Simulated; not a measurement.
Values are calculated unless marked as measured or tabulated.
All-electron atom: Ac10+ in [Xe] 4f14 5d10 6s1.

Level of theory: non-relativistic Kohn-Sham, PBE, spin-polarised, spherical densities, point nucleus; open shells are filled with parallel spins first (spin-orbit coupling, left out, can overturn this in heavy ions); relativity is left out, which matters for an element this heavy (a radial shooting solver on a logarithmic mesh with Libxc functionals).

Energy parts (eV):
part                       energy
total                  -645002.93
kinetic                 644875.70
electron-nucleus      -1520353.29
Hartree                 241583.23
exchange-correlation    -11108.57

Orbitals (lengths in bohr, moments of r in powers of bohr; <r^-3> diverges for s and p1/2; r(max) is where P^2 peaks; r(90%) holds 90 % of the orbital's charge):
orbital,occ.,eigenvalue (eV),<r>,<r^-3>,r(max),r(90%)
1s up,1,-93879.70,0.01699,-,0.01128,0.0302
1s down,1,-93879.64,0.01699,-,0.01128,0.0302
2s up,1,-16262.43,0.07123,-,0.06111,0.109
2s down,1,-16262.40,0.07123,-,0.06111,0.109
2p up,3,-15717.90,0.06009,25360,0.04731,0.0969
2p down,3,-15717.87,0.06009,25360,0.04731,0.0969
3s up,1,-4138.411,0.1778,-,0.1656,0.259
3s down,1,-4138.373,0.1778,-,0.1656,0.259
3p up,3,-3874.277,0.1688,5693,0.1552,0.251
3p down,3,-3874.238,0.1688,5693,0.1552,0.251
3d up,5,-3380.972,0.1465,1031,0.1212,0.226
3d down,5,-3380.937,0.1465,1031,0.1212,0.226
4s up,1,-1112.296,0.3820,-,0.3628,0.544
4s down,1,-1112.228,0.3820,-,0.3628,0.544
4p up,3,-992.1047,0.3822,1441,0.3599,0.550
4p down,3,-992.0351,0.3822,1441,0.3599,0.550
4d up,5,-768.6294,0.3803,237.8,0.3481,0.562
4d down,5,-768.5581,0.3802,237.8,0.3481,0.561
4f up,7,-460.8430,0.3714,59.43,0.2983,0.576
4f down,7,-460.7709,0.3713,59.44,0.2983,0.576
5s up,1,-334.3627,0.7978,-,0.7558,1.12
5s down,1,-334.1416,0.7973,-,0.7559,1.12
5p up,3,-289.0664,0.8341,330.6,0.7819,1.18
5p down,3,-288.8080,0.8332,331.2,0.7819,1.18
5d up,5,-210.4603,0.9300,45.30,0.8484,1.34
5d down,5,-210.0647,0.9277,45.53,0.8479,1.34
6s up,1,-141.4716,1.584,-,1.532,2.20
6s down,0,-140.0673,1.580,-,1.532,2.19

The highest occupied level is 6s up at -141.47 eV. Summed over all electrons, <r^2> = 24.39 bohr^2, which gives a Langevin (diamagnetic) susceptibility term of -19.3 x 10^-6 cm^3/mol.

Run time: the run behind this took 0.29 s of wall time on one thread (processor not recorded).
